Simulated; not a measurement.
The numbers below are computed, except where a source is named.
Ionisation ladder of ruthenium, from Ru I to Ru V. Each ion is in the ground configuration listed by NIST, and IE = E(next ion) - E(this ion). Code: a radial shooting solver on a logarithmic mesh with Libxc functionals. Model: scalar-relativistic Kohn-Sham, r2SCAN, spin-polarised, spherical densities, finite nucleus; open shells are filled with parallel spins first (spin-orbit coupling, left out, can overturn this in heavy ions); meta-GGA in the generalised Kohn-Sham scheme; Fermi nuclear charge, rms radius 4.4809 fm.

species,configuration,E (hartree),"IE, Delta-SCF (eV)","IE, NIST (eV)",kind,error (eV)
Ru I,[Kr] 4d7 5s1,-4531.39370,7.703,7.361,exp.,+0.343
Ru II,[Kr] 4d7,-4531.11061,16.200,16.8,semi-emp.,-0.560
Ru III,[Kr] 4d6,-4530.51529,27.542,28.470,semi-emp.,-0.928
Ru IV,[Kr] 4d5,-4529.50315,46.450,45,theory,+1.450
Ru V,[Kr] 4d4,-4527.79612,61.291,59,theory,+2.291

Reference values: NIST Atomic Spectra Database (exp. = measured, semi-emp. = semi-empirical, theory = theoretical value adopted there). Errors are taken from the NIST values before rounding. The ionisation energy per charge of the ion left behind rises most, in proportion, at Ru IV ([Kr] 4d5), from 9.181 to 11.613 eV. Against the entries that are not theoretical the mean signed error is -0.6 % and the largest +4.7 %. Open shells are spherical and high-spin; term and fine-structure splittings are not resolved.

Time and hardware: 6 timed runs behind this took 0.21 to 3.9 s of wall time each (median 0.24 s), on one thread (processor not recorded).
